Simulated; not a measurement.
PBE against CCSD(T) for [YF2]+, multiplicity 1. Each level is taken at its own relaxed geometries (where no basis is named, def2-TZVP with def2 ECPs; correlated levels with the program's default frozen cores; DFT functionals carry a dispersion term only where D3 is named).

The structure compared is the lowest at CCSD(T) among those that both levels reach and that pass the checks made (modes over 15 cm⁻¹, clear bonding, no singlet with degenerate open orbitals and, where defined, T1 under 0.022 for singlets or 0.03 for open shells and <S²> within 0.1 of the pure value). Its geometry at CCSD(T):

```xyz
3

Y      0.0000     0.0000    -0.6961
F      1.6207     0.0000     0.3480
F     -1.6207     0.0000     0.3480
```
Charge +1, spin multiplicity 1.

| quantity | PBE | CCSD(T) | PBE − CCSD(T) |
|---|---|---|---|
| mean F–Y bond (Å) | 1.919 | 1.928 | -0.009 |
| highest mode (cm⁻¹) | 671 | 675 | -4 |
| harmonic zero-point energy (kcal/mol) | 2.12 | 2.12 | 0.00 |

The ab initio and DFT runs are restricted. CCSD(T) started from a stationary point reached with PBE0-D3(BJ)/def2-TZVP with def2 ECPs. Only some starts were tried; other isomers or loose complexes may lie lower. Modes are matched by rank, not by symmetry. 

CCSD(T) is a level with limits of its own, so these are differences from it and not errors. Differences are taken before rounding.
Like structures have the same bonds, angles within 12° and torsions within 30°; open shells and d-metal species must also agree within 0.045 Å and 12 % in the top mode, and such a diatomic may not be both longer by over 0.015 Å and stiffer by over 3 % at one level, to screen out the grossest mismatches of electronic state.
CCSD(T): Frozen orbitals beyond the core potentials: 2.
Bonds are judged by distance (1.2 times the sum of covalent radii, 1.32 for bridging hydrogen, 1.5 where pieces are held stiffly; atoms across a flat four-ring of two O, N, S or halogen bridges, and doubly bridged s-block atoms, are not joined).
